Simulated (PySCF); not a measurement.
The vertical singlet excitations below were computed for one of the candidates. Level of theory: TDDFT wB97X-D/def2-SVPD, vertical, gas phase, core orbitals frozen in the response (PySCF 2.14.0, density-fitted response routines). Geometries: GFN2-xTB, one conformer each.

```
state  E (eV)       f   main configurations (H = HOMO, L = LUMO)
   S1    4.68  0.0029      H-1→L (30%), H-1→L+1 (28%), H→L (21%)
   S2    5.61   0.015      H-1→L+1 (32%), H→L (31%), H-1→L (16%)
   S3    5.75   0.364         H-1→L (48%), H→L (41%), H→L+1 (8%)
   S4    6.25   0.175                 H→L+1 (56%), H-1→L+1 (33%)
   S5    6.68   0.100                                H-2→L (95%)
   S6    7.19  0.0036                  H→L+2 (73%), H-1→L+2 (8%)
   S7    7.28  0.0043  H-1→L+2 (60%), H→L+3 (16%), H-1→L+3 (10%)
   S8    7.60  0.0083    H-3→L (53%), H→L+5 (19%), H-1→L+5 (10%)
```

Triplets computed (Tamm–Dancoff): 3.33, 4.01, 4.81 eV.

Task: Which structure fits?
A. `C=CC(/C=N\C)=C`
B. `N#CC1CCCC1`
C. `[H]/N=C/C(C=C)C=C`

Result: A. Its S1, at 4.68 eV, is the lowest among the candidates; the nearest of the others has S1 at 5.12 eV. S1 is HOMO-1→LUMO (30%), HOMO-1→LUMO+1 (28%), HOMO→LUMO (21%). Löwdin shares by element: HOMO carbon 45% or more, nitrogen 18% (atoms not listed hold the other 36%); LUMO carbon 74% or more (atoms not listed hold the other 26%). At the same level the other candidates give, for their lowest levels:
- `N#CC1CCCC1`: 7.84 eV (f 0.001); 8.19 eV (f 0.005); 8.22 eV (f 0.005); 9.00 eV (f 0.018); 9.04 eV (f 0.018); T1 6.62 eV; HOMO -10.95, LUMO 1.97 eV
- `[H]/N=C/C(C=C)C=C`: 5.12 eV (f 0.010); 6.59 eV (f 0.011); 6.86 eV (f 0.010); 6.87 eV (f 0.101); 7.02 eV (f 0.379); T1 4.40 eV; HOMO -9.18, LUMO 1.38 eV

Conformer computed: `[CH2:1]=[CH:2][C:3](=[CH2:4])/[CH:5]=[N:6]\[CH3:7]`: C1–C2–C3–C4 -171°, C2–C3–C5–N6 -119°.

Run times: 3 timed runs behind this (TDDFT wB97X-D/def2-SVPD; inputs of 16 atoms) needed 36 to 60 s of wall time each, on one thread (processor not recorded).
